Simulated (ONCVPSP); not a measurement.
## Building the ONCV potential for americium (Am) (PBEsol, fully relativistic).

ONCVPSP 4.0.1 input, shortened (lines: element, Z, core and valence counts, functional; n l f; lmax; l rc ep ncon nbas qcut; lloc lpopt rc5 dvloc0; l nproj debl; icmod fcfact rcfact), PBEsol, fully relativistic:

```
  Am 95.00   12    6  -116133      upf
    1    0    2.00
    2    0    2.00
    2    1    6.00
    3    0    2.00
    3    1    6.00
    3    2   10.00
    4    0    2.00
    4    1    6.00
    4    2   10.00
    4    3   14.00
    5    0    2.00
    5    1    6.00
    5    2   10.00
    5    3    6.00
    6    0    2.00
    6    1    6.00
    6    2    1.00
    7    0    2.00
    3
    0    2.40    0.00    5    9    5.80
    1    2.05    0.00    5    9    8.40
    2    1.60    0.00    3    8    8.30
    3    1.85    0.00    4    8    8.20
    4    4    1.25    0.00
    0    3    2.40
    1    2    1.30
    2    2    3.60
    3    3    2.90
    3    4.75    1.60
```

Open shells are filled in proportion to 2j + 1.

All-electron outer shells of the reference configuration (PBEsol, scalar-relativistic, ld1.x):

```csv
shell,level (eV),outermost node (bohr),outermost maximum (bohr)
5p,-237.36,0.39,0.67
5d,-115.60,0.41,0.75
6s,-54.09,0.73,1.26
6p,-25.36,0.83,1.50
5f,-6.01,0.41,0.95
7s,-4.48,1.64,3.31
6d,-2.13,1.00,2.27
```

Task: Is a potential produced?

Result: No. ONCVPSP 4.0.1 stopped with "ERROR pspot: first pseudo wave function has node, program will stop": the optimised pseudo-wave of the first projector has a node, so the radial equation cannot be inverted for a potential. It happened in the p channel.

Run time: the ONCVPSP run behind this lasted 1.2 s of wall time on one thread (processor not recorded).
